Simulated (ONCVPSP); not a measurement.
# Before and after: ONCV potential for Am (Z = 95)

americium, optimised norm-conserving Vanderbilt (ONCV), made with ONCVPSP 4.0.1 (PBE, fully relativistic). Core [Xe] 4f14, reference 5d10 5f6 6s2 6p6 6d1 7s2. Waves: 6s+7s: rc 2.65 bohr, ncon 3, nbas 7, qcut 4.2 1/bohr, 2 projectors; 6p: rc 2.60 bohr, ncon 3, nbas 6, qcut 6.2 1/bohr, 1 projector; 5d+6d: rc 1.15 bohr, ncon 4, nbas 8, qcut 12.9 1/bohr, 2 projectors; 5f: rc 1.05 bohr, ncon 4, nbas 7, qcut 11.9 1/bohr, 1 projector. Local part: polynomial inside 1.05 bohr (lpopt 5, dvloc0 4 Ha). Core correction: none.

Open shells are filled in proportion to 2j + 1.

All-electron outer shells of the reference configuration (PBE, scalar-relativistic, ld1.x):

```tsv
shell	level (eV)	outermost node (bohr)	outermost maximum (bohr)
5p	-237.46	0.39	0.67
5d	-115.66	0.41	0.75
6s	-54.03	0.73	1.26
6p	-25.33	0.83	1.50
5f	-5.99	0.41	0.95
7s	-4.45	1.64	3.31
6d	-2.10	1.00	2.27
```

Change: f: qcut 9.

Cutoffs: the cutoffs (Ha) at which the residual kinetic energy of the hardest occupied pseudo-wave falls to 1 and 0.1 mHa per electron; they do not see the model core or the augmentation charge, which bear on the density cutoff. Errors are all-electron minus pseudo energies relative to the spin-unpolarised reference configuration.

Task: What does the change do?

Result: The potential gets harder (69 Ha and 158 Ha → 170 Ha and 195 Ha); both files keep a bound ghost (p, s); the errors of the 4 common tests hardly move.

| quantity | base | changed |
| --- | --- | --- |
| cutoff, loose | 69 Ha | 170 Ha |
| cutoff, tight | 158 Ha | 195 Ha |
| loose cutoff by channel | s 3.9 Ha, p 9.7 Ha, d 53 Ha, f 69 Ha | s 3.9 Ha, p 9.7 Ha, d 53 Ha, f 170 Ha |
| bound ghosts | s, p3/2, p1/2 | s, p3/2, p1/2 |
| GHOST(+) flags under 300 eV | none | none |
| error for 5d10 5f7 6s2 6p6 6d0 7s2, meV [ΔE -2.44 eV] | +10 | +11 |
| error for 5d10 5f7 6s2 6p6 6d0 7s1, meV [ΔE 3.97 eV] | +24 | +24 |
| error for 5d10 5f7 6s2 6p6 6d0 7s0, meV [ΔE 15.86 eV] | +44 | +44 |
| error for 5d10 5f7 6s2 6p6 6d0 7s1.5, meV [ΔE 0.12 eV] | +17 | +17 |
| s: phases at 2.69 bohr within 0.05 rad from the reference energy up to (Ha; the scan ends near 5) | 2.2 | 2.2 |
| p3/2: phases at 2.64 bohr within 0.05 rad from the reference energy up to (Ha; the scan ends near 5) | 0.4 | 0.4 |
| p1/2: phases at 2.64 bohr within 0.05 rad from the reference energy up to (Ha; the scan ends near 5) | 0.3 | 0.3 |
| d5/2: phases at 1.17 bohr within 0.05 rad from the reference energy up to (Ha; the scan ends near 5) | to the end of the scan | to the end of the scan |
| d3/2: phases at 1.17 bohr within 0.05 rad from the reference energy up to (Ha; the scan ends near 5) | to the end of the scan | to the end of the scan |
| f7/2: phases at 1.07 bohr within 0.05 rad from the reference energy up to (Ha; the scan ends near 5) | to the end of the scan | to the end of the scan |
| f5/2: phases at 1.07 bohr within 0.05 rad from the reference energy up to (Ha; the scan ends near 5) | to the end of the scan | to the end of the scan |

 A true bound ghost makes a file unfit for plane-wave use even where its test errors are small: the radial tests pick states by their node count and pass the ghost by.

The phases are scanned on a grid, which can step over a narrow ghost, so a range of agreement may be shorter than given.

Time and hardware: of two timed runs behind this, the shorter took 8.2 s of wall time and the longer 8.3 s, on one thread (processor not recorded).
